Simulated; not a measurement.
Two isomers of CH7ClOSi2: A = `O[SiH2]C[SiH2]Cl`, B = `CO[SiH]([SiH3])Cl`.

Computed with an electronic-structure code on PBE0-D4/def2-TZVP structures; ΔE is electronic, products minus reactants. CCSD(T)/CBS is the MP2 limit (def2-TZVPP, def2-QZVPP) plus CCSD(T) − MP2 in def2-TZVPP, frozen cores. DFT in def2-TZVPP. B3LYP here is the variant with VWN-RPA as its local correlation; programs differ in this. One conformer a species, not always the lowest.

(1) Which isomer does CCSD(T)/CBS put lower? Give the gap. (An estimate is asked.)

(2) Give E(B) − E(A) in kcal/mol with B3LYP-D4, MP2/def2-TZVPP, PBE0-D4, B2PLYP, ωB97M-V, CCSD/def2-TZVPP, r2SCAN-D4. (Best estimate.)

Largest T1 diagnostic: 0.012.

## Answers

(1) The calculation gave: A, by 23.8 kcal/mol.

(2) The program gave: B3LYP-D4 20.4, MP2/def2-TZVPP 26.2, PBE0-D4 21.1, B2PLYP 22.3, ωB97M-V 24.2, CCSD/def2-TZVPP 23.1, r2SCAN-D4 22.3. None reverses the order clearly.

In def2-TZVPP, CCSD(T) changes the Hartree–Fock value by +1.6 kcal/mol (the triples alone add −0.0 kcal/mol) and MP2 changes it by +4.7 kcal/mol. From PBE to PBE0 (25 % exact exchange), in def2-TZVPP and without D4, E(B) − E(A) moves by +1.8 kcal/mol.

Wall times of runs on species here (12 atoms): PBE0-D4/def2-TZVPP single point (2 runs), 3.9 to 5.5 s each; B97M-V/def2-TZVPP single point, 12 s; MP2/def2-QZVPP single point (2 runs), 25 to 30 s each; CCSD(T)/def2-TZVPP single point (2 runs), 3.7 to 4.1 min each. They ran on 4 threads of Arm Neoverse V2. The hosts were shared, and the program was a development build.
